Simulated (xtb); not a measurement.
H4As2F4Ga2, singlet, from a rough starting geometry (GFN-xTB shapes and energies of metal compounds can be far from the true ones); GFN2-xTB (xtb).

xtb was given this input:
```
$ xtb mol.xyz --gfn 2 --opt vtight --json

# file mol.xyz
12

Ga     1.21967964     1.18089321     0.31169205
Ga    -0.87403941    -1.19690611    -0.72831213
As     0.19678112     3.22430765    -0.50816595
H      1.01635260     3.97960549     0.69166884
H     -0.88550287     2.99452696     0.50802630
F      2.54455453     0.74862915     1.35309383
F      1.15605242    -0.40103790    -1.01080037
As    -0.79690560    -3.57207363    -0.72363878
H     -1.68568384    -3.54097364     0.49538433
H      0.38446415    -3.44614119     0.28184502
F     -0.53912471    -0.08910513     0.84218889
F     -1.75459652     0.15135019    -1.64797515
```

Q: Write the output that xtb gives for this input, abridged.

A: 
```
   ID    Z sym.   atoms
    1   31 Ga     1, 2
    2   33 As     3, 8
    3    1 H      4, 5, 9, 10
    4    9 F      6, 7, 11, 12

           -------------------------------------------------
          |                Calculation Setup                |
           -------------------------------------------------

           -------------------------------------------------
          |                 G F N 2 - x T B                 |
           -------------------------------------------------

          ...................................................
          :                      SETUP                      :
          :.................................................:
          :  # basis functions                  60          :
          :  # atomic orbitals                  56          :
          :  # shells                           24          :
          :  # electrons                        48          :
          :  max. iterations                   250          :
          :  Hamiltonian                  GFN2-xTB          :
          :  restarted?                      false          :
          :  GBSA solvation                  false          :
          :  PC potential                    false          :
          :  electronic temp.          300.0000000     K    :
          :  accuracy                    1.0000000          :
          :  -> integral cutoff          0.2500000E+02      :
          :  -> integral neglect         0.1000000E-07      :
          :  -> SCF convergence          0.1000000E-05 Eh   :
          :  -> wf. convergence          0.1000000E-03 e    :
          :  Broyden damping             0.4000000          :
          :  net charge                          0          :
          :  unpaired electrons                  0          :
          ...................................................

 iter      E             dE          RMSdq      gap      omega  full diag
   1    -28.4523746 -0.284524E+02  0.120E+01    4.38       0.0  T
   2    -28.4785384 -0.261638E-01  0.711E+00    4.28       1.0  T
   3    -28.4791946 -0.656120E-03  0.243E+00    4.23       1.0  T
   4    -28.4749548  0.423973E-02  0.211E+00    4.35       1.0  T
   5    -28.4809007 -0.594591E-02  0.807E-01    4.31       1.0  T
   6    -28.4812425 -0.341795E-03  0.144E-01    4.29       1.0  T
   7    -28.4812790 -0.364370E-04  0.520E-02    4.30       1.0  T
   8    -28.4812798 -0.837720E-06  0.277E-02    4.30       1.0  T
[...]
 * total energy  :   -28.4615642 Eh     change       -0.1185493E-05 Eh
 * total energy  :   -28.4615651 Eh     change       -0.9389423E-06 Eh
 * total energy  :   -28.4615660 Eh     change       -0.8845951E-06 Eh
 * total energy  :   -28.4615668 Eh     change       -0.8087147E-06 Eh
 * total energy  :   -28.4615676 Eh     change       -0.8074844E-06 Eh
 * total energy  :   -28.4615688 Eh     change       -0.1246646E-05 Eh
 * total energy  :   -28.4615704 Eh     change       -0.1570801E-05 Eh
 * total energy  :   -28.4615715 Eh     change       -0.1074529E-05 Eh
 * total energy  :   -28.4615721 Eh     change       -0.5971019E-06 Eh
 * total energy  :   -28.4615726 Eh     change       -0.5235095E-06 Eh
 * total energy  :   -28.4615728 Eh     change       -0.2090764E-06 Eh
 * total energy  :   -28.4615729 Eh     change       -0.6584022E-07 Eh
   *** GEOMETRY OPTIMIZATION CONVERGED AFTER 65 ITERATIONS ***
         :: total energy             -28.461572879792 Eh    ::
[...]
    11   9 F        1.220    -0.295    12.257     4.137
    12   9 F        0.691    -0.302    12.362     4.151

 Mol. C6AA /au·bohr⁶  :       5867.309602
 Mol. C8AA /au·bohr⁸  :     400479.117507
 Mol. α(0) /au        :        144.299566

Wiberg/Mayer (AO) data.
largest (>0.10) Wiberg bond orders for each atom

 ---------------------------------------------------------------------------
     #   Z sym  total        # sym  WBO       # sym  WBO       # sym  WBO
 ---------------------------------------------------------------------------
     1  31 Ga   3.142 --     6 F    1.100     3 As   0.907    11 F    0.518
                             7 F    0.489
     2  31 Ga   3.242 --    12 F    1.070     8 As   0.921     7 F    0.570
                            11 F    0.547
     3  33 As   2.997 --     5 H    0.933     4 H    0.927     1 Ga   0.907
                             6 F    0.121
     4   1 H    0.999 --     3 As   0.927
     5   1 H    0.995 --     3 As   0.933
     6   9 F    1.255 --     1 Ga   1.100     3 As   0.121
     7   9 F    1.236 --     2 Ga   0.570     1 Ga   0.489
     8  33 As   3.016 --    10 H    0.937     9 H    0.928     2 Ga   0.921
                            12 F    0.110
     9   1 H    0.998 --     8 As   0.928
    10   1 H    0.997 --     8 As   0.937
    11   9 F    1.245 --     2 Ga   0.547     1 Ga   0.518
    12   9 F    1.221 --     2 Ga   1.070     8 As   0.110
 ---------------------------------------------------------------------------

Topologies differ in total number of bonds
Writing topology from bond orders to xtbtopo.mol

molecular dipole:
                 x           y           z       tot (Debye)
 q only:       -0.706      -0.037      -0.187
   full:       -0.679      -0.253       0.005       1.841
molecular quadrupole (traceless):
                xx          xy          yy          xz          yz          zz
 q only:      -21.241       6.746      33.736      -3.710       3.033     -12.496
  q+dip:      -16.181       3.806      20.569      -5.624       1.873      -4.388
   full:      -16.381       6.674      20.363      -6.127       3.153      -3.982

optimized geometry written to: xtbopt.xyz

           -------------------------------------------------
          | TOTAL ENERGY              -28.461572879792 Eh   |
          | GRADIENT NORM               0.000042997017 Eh/α |
          | HOMO-LUMO GAP               4.439589851334 eV   |
           -------------------------------------------------
```
